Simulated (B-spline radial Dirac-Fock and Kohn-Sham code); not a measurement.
Core and valence levels of Es²⁷⁺

System: Es²⁷⁺ in the configuration [Xe] 4f14 5d4; nuclear rms radius 5.8505 fm (A = 252).

These are calculated numbers from a radial B-spline solver; the model is ΔSCF Dirac-Fock with Breit, self-energy and vacuum polarisation, finite nucleus, configuration average. Correlation and solid-state effects are left out. Energies are counted from the vacuum level.

All terms are in eV, carry their sign (relaxation lowers the binding energy) and add up to the binding energy; ⟨r⟩ is the mean radius of the orbital in the initial state.

```csv
subshell,−ε (Koopmans),relaxation,Gaunt,retardation,QED,binding energy,⟨r⟩ (bohr)
1s,140203.6,-98.30,-690.11,67.37,-333.72,139148.8,0.012
2s,27740.2,-53.47,-87.77,7.07,-58.04,27548.0,0.050
2p1/2,26820.7,-59.86,-146.52,13.00,-6.80,26620.5,0.040
2p3/2,21265.7,-52.18,-88.98,22.09,-8.08,21138.6,0.051
3s,7792.0,-25.67,-18.29,1.56,-13.62,7736.0,0.131
3p1/2,7372.2,-27.42,-30.04,2.15,-2.02,7314.9,0.123
3p3/2,6053.9,-23.39,-17.80,4.64,-2.25,6015.1,0.143
3d3/2,5405.3,-27.22,-13.50,1.38,0.88,5366.9,0.123
3d5/2,5151.8,-25.94,-9.63,1.51,0.28,?,0.128
4s,2630.4,-7.74,-4.71,0.43,-3.75,2614.7,0.283
4p1/2,2435.1,-7.98,-7.65,0.54,-0.47,2419.6,0.280
4p3/2,2071.2,-6.23,-4.21,1.21,-0.56,2061.4,0.316
4d3/2,1763.3,-6.72,-2.68,0.25,0.27,1754.4,0.310
4d5/2,1697.5,-6.22,-1.72,0.30,0.11,1690.0,0.320
4f5/2,1294.3,-7.23,-0.43,-0.05,0.27,1286.9,0.302
4f7/2,1276.2,-6.96,0.02,-0.04,0.20,1269.4,0.307
5s,1114.7,-1.15,-1.42,0.13,-1.11,1111.2,0.558
5p1/2,1026.2,-1.15,-2.18,0.15,-0.13,1022.9,0.569
5p3/2,919.5,-0.85,-1.21,0.37,-0.16,917.7,0.628
5d,780.6,-0.72,-0.54,0.09,0.06,779.5,0.673
```

Question: Which binding energy belongs in the row of 3d5/2?

Answer: 5118.0 eV, the sum of the terms in that row (to rounding).

For the deepest level, K (1s), the Breit terms make up -0.448 % of the binding energy, QED -0.240 % and orbital relaxation -0.071 %.

Spin-orbit splittings: 2p 5481.9 eV, 3p 1299.8 eV, 3d 248.9 eV, 4p 358.2 eV, 4d 64.43 eV, 4f 17.43 eV, 5p 105.3 eV.

Going to the tabulated ground configuration of the next ion removes an electron from O4,5 (5d), computed at 779.5 eV. NIST lists 790 ± 4 eV as the ionisation energy of this species (theoretical), +10.49 eV from the computed value. Where a p, d or f shell is open in either ion the computed value averages over both j values and all terms, while the table refers to the lowest levels; that difference holds spin-orbit splitting (largest in heavy or highly charged ions), term energies where several electrons share open shells, and correlation, and it can reach 10 % or more.
